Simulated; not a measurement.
These are the eigenvalues of the occupied orbitals of an atom or ion with whole-number occupations (hartree). Calculated with a radial shooting solver on a logarithmic mesh with Libxc functionals: scalar-relativistic Kohn-Sham, Slater X-alpha with alpha = 0.733, spin-polarised, spherical densities, finite nucleus; Fermi nuclear charge, rms radius of each element as measured or else 0.836 A^(1/3) + 0.57 fm.

| orbital | eigenvalue |
|---|---|
| 1s down | -4149.173 |
| 1s up | -4149.173 |
| 2s up | -773.2301 |
| 2s down | -773.2295 |
| 2p up | -645.6376 |
| 2p down | -645.6371 |
| 3s up | -194.6213 |
| 3s down | -194.6149 |
| 3p up | -159.0677 |
| 3p down | -159.0612 |
| 3d up | -127.5471 |
| 3d down | -127.5418 |
| 4s up | -49.24313 |
| 4s down | -49.23805 |
| 4p up | -37.60523 |
| 4p down | -37.60050 |
| 4d up | -25.67319 |
| 4d down | -25.66799 |
| 4f up | -12.94926 |
| 4f down | -12.94202 |
| 5s up | -10.86413 |
| 5s down | -10.83850 |
| 5p up | -7.27801 |
| 5p down | -7.24453 |
| 5d up | -3.45603 |
| 5d down | -3.41291 |
| 6s up | -1.69835 |
| 6s down | -1.63988 |
| 6p up | -0.83721 |
| 6p down | -0.77998 |
| 7s up | -0.15216 |
| 7s down | -0.12029 |
| 5f up | -0.10536 |
| 6d up | -0.09016 |

Which element is it, and in what charge state? The configuration may be excited. Open shells, if any, are filled with parallel spins first.

Answer. Z = 91, protactinium, charge 0: Pa in [Rn] 5f2 6d1 7s2. The list shows which subshells hold electrons but not how many an open one holds; the 1s level, -4149.2 hartree, gives Z - s = 91.1 by -(Z - s)^2/2, which with screening and relativity narrows Z to a few neighbours, and the depths of the outer levels then fix element, charge and occupations together.

Time and hardware: the calculation behind this took 0.39 s (wall time) on one thread (processor not recorded).
